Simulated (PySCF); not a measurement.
## CH7ClGe2O

The system: CH7ClGe2O, a small molecule; neutral, singlet. The structure, one conformer, was relaxed in the gas phase by PBE0-D3(BJ)/def2-SVP. No frequency run checks that it is a minimum.

SMILES: [CH3][Ge]([OH])([Cl])[GeH3]

Coordinates in Å:
```
Ge1     0.459   -0.190   -0.281
C2     -0.844   -0.557   -1.659
Ge3    -0.328    0.481    1.912
O4      1.548    1.024   -0.988
Cl5     1.628   -2.002    0.078
H6     -1.510   -1.373   -1.347
H7     -1.439    0.346   -1.855
H8     -0.318   -0.850   -2.579
H9     -1.125   -0.669    2.550
H10    -1.225    1.728    1.815
H11     0.889    0.805    2.795
H12     2.305    1.226   -0.427
```

Shieldings: GIAO PBE0/pcSseg-1. Shifts are against computed references at the same level: C TMS (σ 184.4 ppm), H TMS (σ 31.27 ppm). Core levels by delta-SCF with SCAN, pcX-2 on the ionised atom and pcseg-1 elsewhere, spin-free X2C (2p3/2 is the spin-free 2p value less a third of a first-order spin-orbit splitting); from the vacuum level, for chosen atoms.

Question: Give the shieldings and core levels atom by atom.

Answer: 
| atoms | bonded to | σ (ppm) | δ (ppm) | core level (eV) |
| --- | --- | --- | --- | --- |
| Ge1 | 1 C + 1 Cl + 1 Ge + 1 O | 1182.3 | - | - |
| C2 | 1 Ge + 3 H | 176.3 | 8.1 | 1s 290.62 |
| Ge3 | 1 Ge + 3 H | 1652.7 | - | - |
| O4 | 1 Ge + 1 H | 258.2 | - | 1s 538.01 |
| Cl5 | 1 Ge | 862.9 | - | 2p3/2 205.11 |
| H6 H7 H8 | 1 C | 30.37 | 0.90 | - |
| H9 H10 H11 | 1 Ge | 27.57 | 3.70 | - |
| H12 | 1 O | 29.99 | 1.28 | - |

Values are those of this one static structure, with the three H of a rotating XH3 group averaged; atoms that internal rotation interchanges would show their mean in an NMR spectrum.

Question: By CAM-B3LYP/def2-SVPD (TDDFT singlets, Tamm-Dancoff triplets, ionisation by delta-SCF), where does absorption start, and what does vertical ionisation take?

Answer: The lowest singlet lies at 6.61 eV (f 0.144), the strongest of the first 6 at 7.06 eV (f 0.209), the lowest triplet at 5.86 eV; vertical ionisation takes 9.92 eV.

Shieldings and excitations lack spin-orbit coupling, which matters at and next to atoms heavier than Zn.

Run times: 3 timed runs behind this (inputs of 12 atoms) took 37 s to 4.1 min of wall time each, on one thread of Arm Neoverse N1. For example: PBE0/pcSseg-1 NMR shielding, 38 s; TDDFT CAM-B3LYP/def2-SVPD, 4.1 min. This isn't a like-for-like benchmark. The hosts were shared with other jobs.
